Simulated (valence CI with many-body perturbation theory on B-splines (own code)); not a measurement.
# Th⁶⁺: E2, M1 decay

Calculated by relativistic CI+MBPT: six valence electrons over a frozen Dirac-Fock core [Xe] 4f14 5d10, radial functions for each j: 9 s, 9 p, 8 d, 6 f, 3 g, 1 h, with the one-electron correlation potential Σ1, the two-electron term Σ2, the three-electron term Σ3, Breit, model QED; selected CI, second order for the rest, scaled by the run's own slope (own B-spline code, finite nucleus).

Against measured spectra of neutral and singly charged lanthanides and actinides this method errs by a few hundred cm⁻¹ within a configuration and by up to about 5,000 between configurations. No measured levels were compared; by estimate levels hold to about 250 cm⁻¹ or 0.2 % of their energy and the worst to 1 %, as in measured heavy ions of charge 2 to 7; those with d or f electrons hold less well. Among the levels kept, up to 690 cm⁻¹ of a level comes from second order outside the variational space, and about a tenth of that is noise between levels of different J, which matters for small intervals.

Lines 1 to 50 of 101 in falling wavelength, among levels below 208370 cm⁻¹, chosen from the decays that carry over 1 % of a level's rate. Wavelengths and rates use the calculated energies, so an error of 300 cm⁻¹ moves a line at 15740 Å by 4.7 % and its rate by three times that or more. Electric multipoles are in the length gauge, E1 and E2 with the static RPA response of the core. Weak lines are less certain than strong ones. Lines between different terms over intervals too small for the method are left out, as are lines whose strength nearly cancels. The highest levels of a list are the least certain. Branching is blank where the lifetime is uncertain.

Levels are named by their leading jj configuration (3d3/2^4 stands for four electrons in 3d with j = 3/2), which in mixed levels can hold well under half, so a name can repeat and another be missing. Letters in brackets count levels of one name in rising energy.

| λ vac (Å) | Upper | Lower | Type | A (s⁻¹) | Branch % |
| --- | --- | --- | --- | --- | --- |
| 15740 | (5f7/2 6s^2 6p1/2^2 6p3/2) J=5 | (5f5/2 6s^2 6p1/2^2 6p3/2) J=4 | M1 | 3.76e+00 |  |
| 6490 | (6s^2 6p1/2^2 6p3/2^2) J=0 | (6s^2 6p1/2^2 6p3/2^2) J=2 | E2 | 6.68e-01 | 100.0 |
| 2231 | (5f5/2 6s^2 6p1/2^2 6p3/2) J=3 | (6s^2 6p1/2 6p3/2^3) J=2 | M1 | 4.65e+00 |  |
| 1983 | (5f5/2 6s^2 6p1/2 6p3/2^2) J=3 [b] | (5f7/2 6s^2 6p1/2^2 6p3/2) J=2 | M1 | 3.29e+02 | 1.4 |
| 1914 | (5f7/2 6s^2 6p1/2 6p3/2^2) J=4 | (5f7/2 6s^2 6p1/2^2 6p3/2) J=4 | M1 | 5.37e+02 | 14.7 |
| 1887 | (5f5/2 6s^2 6p1/2^2 6p3/2) J=1 | (6s^2 6p1/2 6p3/2^3) J=2 | M1 | 1.49e+01 | 1.2 |
| 1880 | (5f7/2 6s^2 6p1/2 6p3/2^2) J=5 [a] | (5f7/2 6s^2 6p1/2^2 6p3/2) J=4 | M1 | 8.62e+02 | 18.2 |
| 1822 | (6s^2 6p1/2 6p3/2^3) J=1 | (6s^2 6p1/2^2 6p3/2^2) J=0 | M1 | 1.26e+03 | 17.9 |
| 1777 | (5f5/2 6s^2 6p1/2 6p3/2^2) J=2 [a] | (5f5/2 6s^2 6p1/2^2 6p3/2) J=1 | M1 | 1.16e+03 | 12.2 |
| 1763 | (5f5/2 6s^2 6p1/2 6p3/2^2) J=4 [a] | (5f7/2 6s^2 6p1/2^2 6p3/2) J=3 | M1 | 1.15e+03 | 19.0 |
| 1750 | (5f5/2 6s^2 6p1/2 6p3/2^2) J=4 [a] | (5f7/2 6s^2 6p1/2^2 6p3/2) J=5 | M1 | 4.21e+02 | 6.9 |
| 1738 | (5f5/2 6s^2 6p1/2 6p3/2^2) J=5 | (5f7/2 6s^2 6p1/2^2 6p3/2) J=4 | M1 | 4.56e+01 | 3.5 |
| 1738 | (5f5/2 6s^2 6p1/2 6p3/2^2) J=5 | (5f7/2 6s^2 6p1/2^2 6p3/2) J=4 | E2 | 3.22e+01 | 2.5 |
| 1730 | (5f5/2 6s^2 6p1/2 6p3/2^2) J=3 [a] | (5f5/2 6s^2 6p1/2^2 6p3/2) J=2 | M1 | 1.02e+03 | 16.4 |
| 1719 | (5f5/2 6s^2 6p1/2 6p3/2^2) J=1 [b] | (5f7/2 6s^2 6p1/2^2 6p3/2) J=2 | M1 | 3.81e+02 | 1.4 |
| 1710 | (5f7/2 6s^2 6p1/2 6p3/2^2) J=2 | (5f7/2 6s^2 6p1/2^2 6p3/2) J=2 | M1 | 1.19e+03 | 5.2 |
| 1679 | (5f7/2 6s^2 6p1/2 6p3/2^2) J=4 | (5f7/2 6s^2 6p1/2^2 6p3/2) J=3 | M1 | 1.26e+03 | 34.3 |
| 1679 | (5f5/2 6s^2 6p1/2 6p3/2^2) J=1 [a] | (5f5/2 6s^2 6p1/2^2 6p3/2) J=1 | M1 | 1.36e+03 | 13.3 |
| 1673 | (5f5/2 6s^2 6p1/2 6p3/2^2) J=3 [a] | (5f5/2 6s^2 6p1/2^2 6p3/2) J=4 | M1 | 6.48e+02 | 10.4 |
| 1668 | (5f7/2 6s^2 6p1/2 6p3/2^2) J=4 | (5f7/2 6s^2 6p1/2^2 6p3/2) J=5 | M1 | 7.87e+02 | 21.5 |
| 1668 | (5f7/2 6s^2 6p1/2 6p3/2^2) J=4 | (5f7/2 6s^2 6p1/2^2 6p3/2) J=5 | E2 | 4.02e+01 | 1.1 |
| 1642 | (5f7/2 6s^2 6p1/2 6p3/2^2) J=5 [a] | (5f7/2 6s^2 6p1/2^2 6p3/2) J=5 | M1 | 3.45e+03 | 72.7 |
| 1640 | (5f7/2 6s^2 6p1/2 6p3/2^2) J=5 [b] | (5f7/2 6s^2 6p1/2^2 6p3/2) J=4 | M1 | 5.47e+02 | 45.7 |
| 1628 | (5f5/2 6s^2 6p1/2 6p3/2^2) J=1 [a] | (5f5/2 6s^2 6p1/2^2 6p3/2) J=2 | M1 | 3.11e+03 | 30.5 |
| 1623 | (5f7/2 6s^2 6p1/2 6p3/2^2) J=3 | (5f7/2 6s^2 6p1/2^2 6p3/2) J=2 | M1 | 5.77e+02 | 2.9 |
| 1623 | (5f5/2 6s^2 6p1/2 6p3/2^2) J=4 [b] | (5f7/2 6s^2 6p1/2^2 6p3/2) J=4 | M1 | 1.19e+03 | 2.7 |
| 1615 | (6s^2 6p1/2 6p3/2^3) J=2 | (6s^2 6p1/2^2 6p3/2^2) J=0 | E2 | 4.73e+01 | 1.2 |
| 1575 | (5f7/2 6s^2 6p1/2 6p3/2^2) J=6 | (5f7/2 6s^2 6p1/2^2 6p3/2) J=4 | E2 | 4.75e+01 | 3.8 |
| 1575 | (5f5/2 6s^2 6p1/2 6p3/2^2) J=4 [a] | (5f5/2 6s^2 6p1/2^2 6p3/2) J=4 | M1 | 2.32e+03 | 38.2 |
| 1559 | (5f5/2 6s^2 6p1/2 6p3/2^2) J=3 [a] | (5f5/2 6s^2 6p1/2^2 6p3/2) J=3 | M1 | 2.22e+03 | 35.8 |
| 1554 | (5f7/2 6s^2 6p1/2 6p3/2^2) J=4 | (5f5/2 6s^2 6p1/2^2 6p3/2) J=2 | E2 | 3.83e+01 | 1.0 |
| 1551 | (5f5/2 6s^2 6p1/2 6p3/2^2) J=2 [a] | (5f5/2 6s^2 6p1/2^2 6p3/2) J=3 | M1 | 3.36e+03 | 35.5 |
| 1533 | (5f5/2 6s^2 6p1/2 6p3/2^2) J=5 | (5f7/2 6s^2 6p1/2^2 6p3/2) J=5 | E2 | 1.91e+01 | 1.5 |
| 1508 | (5f7/2 6s^2 6p1/2 6p3/2^2) J=4 | (5f5/2 6s^2 6p1/2^2 6p3/2) J=4 | M1 | 4.37e+02 | 11.9 |
| 1490 | (5f7/2 6s^2 6p1/2 6p3/2^2) J=3 | (5f7/2 6s^2 6p1/2^2 6p3/2) J=4 | M1 | 3.90e+02 | 2.0 |
| 1487 | (5f7/2 6s^2 6p1/2 6p3/2^2) J=5 [a] | (5f5/2 6s^2 6p1/2^2 6p3/2) J=4 | M1 | 3.53e+02 | 7.4 |
| 1486 | (5f5/2 6s^2 6p1/2 6p3/2^2) J=2 [b] | (5f7/2 6s^2 6p1/2^2 6p3/2) J=3 | M1 | 1.28e+03 | 3.2 |
| 1476 | (5f5/2 6s^2 6p1/2 6p3/2^2) J=1 [a] | (5f5/2 6s^2 6p1/2^2 6p3/2) J=3 | E2 | 1.13e+02 | 1.1 |
| 1470 | (5f5/2 6s^2 6p1/2 6p3/2^2) J=3 [b] | (5f5/2 6s^2 6p1/2^2 6p3/2) J=2 | M1 | 5.46e+02 | 2.3 |
| 1465 | (5f7/2 6s^2 6p1/2 6p3/2^2) J=5 [b] | (5f7/2 6s^2 6p1/2^2 6p3/2) J=3 | E2 | 1.08e+02 | 9.1 |
| 1456 | (5f7/2 6s^2 6p1/2 6p3/2^2) J=5 [b] | (5f7/2 6s^2 6p1/2^2 6p3/2) J=5 | M1 | 2.40e+02 | 20.1 |
| 1456 | (5f7/2 6s^2 6p1/2 6p3/2^2) J=5 [b] | (5f7/2 6s^2 6p1/2^2 6p3/2) J=5 | E2 | 1.67e+02 | 13.9 |
| 1428 | (5f5/2 6s^2 6p1/2 6p3/2^2) J=3 [b] | (5f5/2 6s^2 6p1/2^2 6p3/2) J=4 | M1 | 1.50e+03 | 6.3 |
| 1423 | (6s^2 6p1/2 6p3/2^3) J=1 | (6s^2 6p1/2^2 6p3/2^2) J=2 | M1 | 5.51e+03 | 78.2 |
| 1423 | (6s^2 6p1/2 6p3/2^3) J=1 | (6s^2 6p1/2^2 6p3/2^2) J=2 | E2 | 2.75e+02 | 3.9 |
| 1415 | (5f7/2 6s^2 6p1/2 6p3/2^2) J=4 | (5f5/2 6s^2 6p1/2^2 6p3/2) J=3 | M1 | 1.02e+02 | 2.8 |
| 1405 | (5f7/2 6s^2 6p1/2 6p3/2^2) J=6 | (5f7/2 6s^2 6p1/2^2 6p3/2) J=5 | M1 | 8.95e+02 | 72.3 |
| 1405 | (5f7/2 6s^2 6p1/2 6p3/2^2) J=6 | (5f7/2 6s^2 6p1/2^2 6p3/2) J=5 | E2 | 1.97e+02 | 15.9 |
| 1403 | (5f7/2 6s^2 6p1/2 6p3/2^2) J=2 | (5f7/2 6s^2 6p1/2^2 6p3/2) J=3 | M1 | 2.05e+03 | 9.0 |
| 1397 | (5f5/2 6s^2 6p1/2 6p3/2^2) J=5 | (5f5/2 6s^2 6p1/2^2 6p3/2) J=4 | M1 | 8.83e+02 | 67.6 |

The calculation behind this took 35 min (wall time) on one thread of Intel Xeon at 2.3 GHz. The host was shared with other jobs.
